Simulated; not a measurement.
One start relaxed at several levels (unnamed code in def2-TZVP with def2 ECPs; correlated levels with the program's default frozen cores; PBE unrestricted, r2SCAN unrestricted, B3LYP (VWN5) unrestricted, PBE0 unrestricted, CCSD(T) unrestricted): AgF, multiplicity 1.

```xyz
2

Ag    -0.5241    -0.4456    -0.6873
F      0.5241     0.4456     0.6873
```
Charge 0, spin multiplicity 1.

CCSD(T) started from a stationary point reached with PBE0/def2-TZVP with def2 ECPs. Bonds are judged by distance (1.2 times the sum of covalent radii, 1.32 for bridging hydrogen, 1.5 where pieces are held stiffly; atoms across a flat four-ring of two O, N, S or halogen bridges, and doubly bridged s-block atoms, are not joined).

```
level         first stationary point  lowering from it (kcal/mol)  final structure  point group  Ag–F bonds (Å)  lowest mode (cm⁻¹)  rough cost (core-s, shared machine)
------------  ----------------------  ---------------------------  ---------------  -----------  --------------  ------------------  -----------------------------------
PBE                          minimum                          0.0       same bonds          C∞v           1.993                 481                                   20
r2SCAN                       minimum                          0.0       same bonds          C∞v           1.975                 504                                   30
B3LYP (VWN5)                 minimum                          0.0       same bonds          C∞v           1.997                 490                                   20
PBE0                         minimum                          0.0       same bonds          C∞v           1.986                 500                                   20
CCSD(T)                      minimum                          0.0       same bonds          C∞v           1.987                 505      2000 (from a pre-relaxed start)
```

No other multiplicity that converged ends lower. Spin–orbit coupling is left out, which matters for heavy atoms.
PBE, r2SCAN, B3LYP (VWN5), PBE0: At the end point <S²> = 0.00.
CCSD(T): At the end point <S²> of the reference = 0.00.
CCSD(T): Frozen orbitals beyond the core potentials: 1.
